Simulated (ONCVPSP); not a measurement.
# Pseudopotential generation for Po (Z = 84): ONCV, PBE, fully relativistic.

* Element: polonium (Po)
* Generator: ONCVPSP 4.0.1
* Type: optimised norm-conserving Vanderbilt (ONCV)
* Functional: PBE
* Relativity: fully relativistic
* Frozen core: [Xe] 4f14
* Valence charge: 16
* Reference configuration: 5d10 6s2 6p3 (charge +1)
* Partial waves: 6s: rc 1.55 bohr, ncon 4, nbas 6, qcut 4.7 1/bohr, 2 projectors, debl 3.1 Ha; 6p: rc 2.20 bohr, ncon 4, nbas 7, qcut 4.4 1/bohr, 3 projectors, debl 3.1 Ha; 5d: rc 1.10 bohr, ncon 4, nbas 8, qcut 7.8 1/bohr, 2 projectors, debl 2.4 Ha
* Local potential: polynomial inside 0.70 bohr (lpopt 2, dvloc0 0 Ha)
* Core correction: none

Open shells are filled in proportion to 2j + 1.

All-electron outer shells of the reference configuration (PBE, scalar-relativistic, ld1.x):

```tsv
shell	level (eV)	outermost node (bohr)	outermost maximum (bohr)
5s	-180.49	0.43	0.76
5p	-114.76	0.47	0.83
5d	-41.77	0.50	0.99
6s	-24.98	0.96	1.77
6p	-12.97	1.10	2.24
```

**Question.** Does this generation succeed?

**Answer.** No. ONCVPSP 4.0.1 stopped with "test_data: must have ncon+3 <= nbas <= ncon+5, l= 0": the input breaks a rule of the program on the basis size: nbas must lie between ncon + 3 and ncon + 5.

Run time: the ONCVPSP run behind this lasted 0.02 s of wall time on one thread (processor not recorded).
